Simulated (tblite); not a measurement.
Species: C5H7NO3S.
Geometry (GFN2-xTB, Å), atoms numbered from 1 in this order:
```xyz
17
C5H7NO3S angstrom
C      2.8826   -0.3613   -0.0724
N      1.9629   -0.0508    0.7230
C      0.6180   -0.0510    0.3879
C      0.0202   -1.0828   -0.2131
C     -1.4454   -1.1990   -0.4843
O     -2.2170   -0.2129    0.1736
S     -1.6504    1.2671   -0.0734
O     -2.5559    2.1750    0.5421
O     -1.3371    1.4263   -1.4587
C     -0.1229    1.1528    0.8809
H      3.8953   -0.3728    0.3031
H      2.7304   -0.6043   -1.1262
H      0.6095   -1.9304   -0.5317
H     -1.6090   -1.1117   -1.5686
H     -1.8346   -2.1643   -0.1442
H      0.4514    2.0617    0.7246
H     -0.4051    1.0705    1.9276
```

Calculated harmonic vibrations of the isolated species, GFN2-xTB (tblite), most abundant isotopes, no scaling. Against measured fundamentals such values can be off by several per cent, at times by over 20. One conformer, not necessarily the lowest.

Harmonic wavenumbers (cm⁻¹): 46.1, 126.4, 159.4, 190.9, 235.9, 264.8, 297.3, 314.4, 390.9, 417.0, 459.4, 484.1, 540.9, 642.1, 697.9, 723.1, 754.7, 789.9, 820.2, 878.9, 972.5, 977.9, 994.5, 1043.7, 1093.6, 1112.3, 1137.5, 1147.8, 1195.7, 1212.4, 1291.8, 1297.9, 1310.6, 1400.9, 1410.9, 1424.9, 1683.4, 1729.8, 2868.5, 2920.2, 2929.6, 3005.8, 3022.1, 3075.7, 3087.1.

A = 2439, B = 885.2, C = 770.9 MHz; mass 161.015 u (most abundant isotopes); point group C1, symmetry number 1.

Question: Zero-point energy?

Answer: ½Σν̃ = 26291 cm⁻¹ = 314.51 kJ/mol.

Question: What is S at 298.15 K and 1 bar for an ideal gas of classical rigid rotors and harmonic oscillators?

Answer: Translation 172.23, rotation 124.04, vibration 106.81: S = 403.1 J/(mol K).

Question: And Cp and H(298.15 K) − H(0)?

Answer: Cp = 159.24 J/(mol K), of which vibrations give 125.98 (their classical limit is 45 R = 374.2); H(298.15 K) − H(0) = 27.83 kJ/mol without the zero-point energy, 17.91 from vibrations.

Question: How do the functions run with temperature in this model?

Answer: 
```csv
T (K),S (J/(mol K)),Cp (J/(mol K)),H − H(0) (kJ/mol),G − H(0) (kJ/mol),ln q(vib)
100,285.2,70.9,4.88,-23.64,1.16
200,348.6,116.4,14.29,-55.43,3.30
300,404.1,160.0,28.12,-93.10,5.67
500,503.8,232.1,67.80,-184.12,10.59
800,628.3,296.0,148.02,-354.65,17.74
1000,697.4,322.0,209.98,-487.39,22.14
```

q(vib) and H(0) count from the zero-point level.

Question: What must be added to the electronic energy to get the Gibbs energy at 298.15 K and 1 bar?

Answer: ZPE + [H(298.15 K) − H(0)] − T·S = 314.51 + 27.83 − 120.18 = 222.16 kJ/mol.

Hindered rotation and anharmonicity are outside this model. Other conformers, if any are populated, would add a mixing term that is left out. The structure is chiral; the term R ln 2 for an equal mix with its mirror image is left out.

The GFN2-xTB harmonic vibrations run behind this (17 atoms in its input) needed 0.78 s of wall time on one thread of Intel Xeon Platinum 8375C. The host was shared with other jobs, which can slow a run.
